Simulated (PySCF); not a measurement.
B(CO)Me3, C4H9BO.
SMILES: `CB(C)(C)<-[C-]#[O+]`

The closed-shell ground state was solved at several levels (PySCF, density fitting, gas phase, non-relativistic). Isolated species at its PBE0-D3(BJ)/def2-SVP geometry, gas phase.

```json
{"level": "KT2/pcSseg-1", "basis functions": "147", "HOMO (eV)": "-7.18", "LUMO (eV)": "-2.35", "gap (eV)": "4.83", "dipole (D)": "0.85"}
{"level": "PBE0/pcSseg-1", "basis functions": "147", "HOMO (eV)": "-8.36", "LUMO (eV)": "-1.38", "gap (eV)": "6.98", "dipole (D)": "1.10"}
{"level": "wB97X-D/def2-SVPD", "basis functions": "195", "HOMO (eV)": "-10.20", "LUMO (eV)": "0.36", "gap (eV)": "10.56", "dipole (D)": "1.16"}
```

**Question.** Estimate the row for B3LYP/pcJ-1, a basis of 252 functions; the other rows only guide the guess.

**Answer.** HOMO -8.16 eV, LUMO -1.67 eV, gap 6.49 eV, dipole 1.10 D.

**Question.** Over all these levels, which gives the widest orbital gap and which the narrowest?

**Answer.** wB97X-D/def2-SVPD (range-separated hybrid) has the widest, 10.56 eV, and KT2/pcSseg-1 (GGA) the narrowest, 4.83 eV. Functional and basis both differ between the two, so the spread mixes both effects.

**Question.** How far do the dipole and the HOMO energy spread over the levels?

**Answer.** The dipole runs from 0.85 to 1.16 D (mean 1.05 D) and the HOMO from -10.20 to -7.18 eV.

Wall times with 15 atoms in the input: PBE0/pcSseg-1 NMR shielding, 18 s; KT2/pcSseg-1 NMR shielding, 21 s; TDDFT wB97X-D/def2-SVPD, 33 s; B3LYP/pcJ-1 indirect spin-spin coupling, 38 s. They ran on one thread of Arm Neoverse V1. Each time covers all that its run computed. The hosts were shared, so the times are rough.
